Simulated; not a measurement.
Isoelectronic series with 6 electrons, each ion in its NIST ground configuration. Method: Dirac Kohn-Sham, PBE, spin-unpolarised, spherical densities, finite nucleus; open shells fill j = l - 1/2 first; Fermi nuclear charge, rms radius of each element as measured or else 0.836 A^(1/3) + 0.57 fm; computed with a radial shooting solver on a logarithmic mesh with Libxc functionals. Total energies (hartree) and orbital eigenvalues (eV) (* marks an orbital that is empty in some or all of the ions):

| ion | configuration | E (hartree) | 3p1/2* | 3s1/2* | 2p3/2* | 2p1/2 | 2s1/2 |
|---|---|---|---|---|---|---|---|
| Cf92+ | [He] 2s2 2p2 | -16733.8520 | -15267.39 | -15415.04 | -30721.85 | -36363.32 | -36831.00 |
| Es93+ | [He] 2s2 2p2 | -17159.7494 | -15661.23 | -15810.81 | -31398.43 | -37339.19 | -37813.64 |
| Fm94+ | [He] 2s2 2p2 | -17594.4598 | -16063.19 | -16214.45 | -32083.00 | -38337.72 | -38818.14 |
| Md95+ | [He] 2s2 2p2 | -18038.7439 | -16473.53 | -16626.47 | -32775.58 | -39359.81 | -39846.24 |
| No96+ | [He] 2s2 2p2 | -18492.6647 | -16892.50 | -17046.97 | -33476.19 | -40406.27 | -40898.21 |
| Lr97+ | [He] 2s2 2p2 | -18956.0331 | -17320.32 | -17475.86 | -34184.88 | -41477.87 | -41973.79 |
| Rf98+ | [He] 2s2 2p2 | -19430.1226 | -17757.36 | -17914.00 | -34901.65 | -42575.81 | -43075.84 |
| Db99+ | [He] 2s2 2p2 | -19914.8247 | -18203.90 | -18361.38 | -35626.54 | -43701.01 | -44204.30 |
| Sg100+ | [He] 2s2 2p2 | -20410.5045 | -18660.26 | -18818.27 | -36359.58 | -44854.57 | -45360.11 |
| Bh101+ | [He] 2s2 2p2 | -20917.5484 | -19126.78 | -19284.98 | -37100.79 | -46037.67 | -46544.26 |
| Hs102+ | [He] 2s2 2p2 | -21436.6301 | -19603.87 | -19761.97 | -37850.20 | -47251.66 | -47758.41 |
| Mt103+ | [He] 2s2 2p2 | -21966.6738 | -20091.73 | -20248.61 | -38607.89 | -48497.35 | -49000.24 |
| Ds104+ | [He] 2s2 2p2 | -22509.6704 | -20590.97 | -20746.21 | -39373.84 | -49776.74 | -50274.38 |

Cost: 13 timed runs behind this took 0.03 to 0.04 s of wall time each (median 0.03 s), on one thread (processor not recorded).
